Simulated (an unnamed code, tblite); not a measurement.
Cost and result up the ladder for `[CH3][Ge]([CH3])([CH3])[Ge]([CH3])([CH3])[Ge]([CH3])([CH3])[CH3]` (35 atoms). Total charge 0; singlet. Geometry: r2SCAN-D4/def2-SVP.

Cartesian coordinates in Å:
```
C 0.409 1.056 2.640
Ge 1.445 1.039 0.968
C 2.880 -0.293 1.145
C 2.270 2.811 0.740
Ge 0.011 0.491 -0.916
C -1.073 2.066 -1.411
C 1.119 0.020 -2.481
Ge -1.452 -1.367 -0.356
C -0.447 -2.779 0.574
C -2.256 -2.149 -1.972
C -2.902 -0.762 0.826
H 1.054 1.339 3.487
H -0.014 0.061 2.849
H -0.422 1.776 2.585
H 2.465 -1.303 1.290
H 3.514 -0.309 0.245
H 3.517 -0.054 2.012
H 2.883 2.847 -0.174
H 1.502 3.597 0.670
H 2.921 3.040 1.600
H -1.711 2.386 -0.573
H -0.420 2.908 -1.690
H -1.723 1.834 -2.270
H 1.745 -0.861 -2.272
H 1.782 0.857 -2.753
H 0.480 -0.209 -3.349
H -0.037 -2.407 1.526
H -1.106 -3.634 0.796
H 0.391 -3.141 -0.042
H -2.852 -1.402 -2.519
H -2.920 -2.986 -1.700
H -1.479 -2.534 -2.652
H -2.500 -0.330 1.755
H -3.554 -1.610 1.094
H -3.519 0.003 0.331
```

The unnamed code on 4 threads of Arm Neoverse V1 on a shared host; xTB runs through tblite. Times are rough, summed over both states, and most runs start from the orbitals of an earlier one. PBE0-D4/def2-SVP serves as the yardstick here, not as an exact answer. The other state is a triplet.

The xTB rows come from tblite.

xTB has no spin-polarisation term.

```
                         level  functions  wall time  vertical triplet (eV)  difference from PBE0-D4/def2-SVP (eV)
                      GFN2-xTB         83          -                   5.97                                   0.34
                      GFN1-xTB        107          -                   5.15                                  -0.47
               PBE-D4/def2-SVP        328       68 s                   5.27                                  -0.35
PBE0-D4/def2-SVP (with forces)        328    1.8 min                   5.62                                   0.00
```

Wall time of the runs with 35 atoms in the input: PBE-D4/def2-SVP single point in the unnamed code (2 runs), 11 to 57 s each on 4 threads; PBE0-D4/def2-SVP single point in the unnamed code (2 runs), 26 to 82 s each on 4 threads. They ran on Arm Neoverse V1. The machines were shared with other jobs. The unnamed code was a development build.
